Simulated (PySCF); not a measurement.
- σ from GIAO-PBE0/pcSseg-1
- geometry from GFN2-xTB
- run in PySCF 2.14.0 with density-fitted response routines
- fast rotation and ring inversion assumed for equivalent nuclei, non-relativistic Hamiltonian, single conformer, no solvent model

Referencing at the same level of theory: TMS for 1H and 13C. Shifts are as computed. Against solution values, carbons near 30 ppm lie about +3 ppm off and those near 130 ppm about +5 ppm; carbons on Cl a further +6 ppm. Of 1211 compounds with measured shifts, 218 miss one by over three times the rms of a fit or turn the order of signals round; such compounds aren't used in these exercises. Carbons bonded to Cl come out too deshielded. OH and NH positions are gas-phase values without hydrogen bonding to other molecules.

**Question.** Order these molecules by the shift of their most shielded carbon, lowest δ first.
A. C=C(C)C(=C=O)CCC
B. CC(C)C1=CC(=O)CC1
C. CC#CC(C)(C)C(C)=O
D. N#C[C@@H]1C[Si@H]1[SiH](N)N
E. CCc1c(C)nn([SiH3])c1C

**Answer.** D (-7.2 ppm, three-membered-ring carbon), C (4.8 ppm, propargylic methyl carbon), E (11.6 ppm, methyl carbon on an aromatic ring), A (16.7 ppm, methyl carbon), B (23.9 ppm, methyl carbon).

**Question.** Order these molecules by the shift of their most shielded carbon-bound hydrogen, lowest δ first.
A. CN(C)C1=C(C[SiH3])C[SiH2]1
B. CCc1c(C)nn([SiH3])c1C
C. O[SiH](O)O[SiH2]CCl

**Answer.** B (1.04 ppm, hydrogen on a methyl carbon), A (1.49 ppm, hydrogen on an allylic sp3 CH2 bonded to Si), C (3.31 ppm, hydrogen on an sp3 CH2 bonded to Cl and Si).

**Question.** How many 13C and 1H signals does each give (equivalence by symmetry and fast rotation, but not about amide C–N or C=N bonds)? `CCc1c(C)nn([SiH3])c1C`, `O[SiH](O)O[SiH2]CCl`, `CN(C)C1=C(C[SiH3])C[SiH2]1`, `CC#CC(C)(C)C(C)=O`, `CC(C)C1=CC(=O)CC1`, `C=C(C)C(=C=O)CCC`, `N#C[C@@H]1C[Si@H]1[SiH](N)N`

**Answer.** CCc1c(C)nn([SiH3])c1C: 7 C, 5 H; O[SiH](O)O[SiH2]CCl: 1 C, 4 H; CN(C)C1=C(C[SiH3])C[SiH2]1: 5 C, 5 H; CC#CC(C)(C)C(C)=O: 7 C, 3 H; CC(C)C1=CC(=O)CC1: 7 C, 5 H; C=C(C)C(=C=O)CCC: 8 C, 6 H; N#C[C@@H]1C[Si@H]1[SiH](N)N: 3 C, 7 H.

Timing: 7 timed runs behind this (PBE0/pcSseg-1 NMR shielding; inputs of 14 to 24 atoms) took 32 s to 2.8 min of wall time each (median 71 s), on one thread of various Arm Neoverse and Intel Xeon processors (where recorded). Some hosts were shared, so the times are rough.
